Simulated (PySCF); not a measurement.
## Computed vibrations of Tb(NC)3

Tb(NC)3 (singlet in the valence; each metal's 4f electrons, 8 of them, lie in its core potential, out of spins and levels). PySCF 2.14.0, RKS PBE0, Tb lcecp-1-SVP with ECP54, N def2-SVP, C def2-SVP; non-relativistic Hamiltonian with scalar-relativistic core potentials where named; density fitting; no spin-orbit coupling. Central differences of gradients.

```xyz
7

Tb    0.0000    0.0000    0.0000
N     2.2102    0.0000    0.0000
C     3.3972    0.0000    0.0000
N    -1.1051    1.9141    0.0000
C    -1.6986    2.9421    0.0000
N    -1.1051   -1.9141    0.0000
C    -1.6986   -2.9421    0.0000
```

Run from Python with OMP_NUM_THREADS=2. Where DIIS fails, smearing, a level shift and second-order steps follow.
It took 45 s on 2 threads of Arm Neoverse V1, with other jobs on the host.

(1) What are the harmonic wavenumbers and infrared intensities?

(2) Is this a minimum?

An lcecp potential fixes the number of 4f electrons, so in runs with it no electron can move into or out of that shell.

Results:

(1) Modes are labelled in D3h; negative numbers are unstable modes, those under 60 cm⁻¹ near the noise; a finer grid moves soft modes by up to 10 cm⁻¹.
| cm⁻¹ | km/mol | symmetry |
| --- | --- | --- |
| -9 | – | a2'' |
| 54 | 9.7 | e' |
| 54 | 9.7 | e' |
| 115 | 6.2 | a2'' |
| 118 | 0.0 | e'' |
| 118 | 0.0 | e'' |
| 127 | 0.0 | a2' |
| 181 | 1.3 | e' |
| 181 | 1.3 | e' |
| 405 | 0.0 | a1' |
| 418 | 200.6 | e' |
| 418 | 200.6 | e' |
| 2131 | 766.7 | e' |
| 2131 | 766.7 | e' |
| 2153 | 0.0 | a1' |

(2) Yes, within the noise of the softest modes.
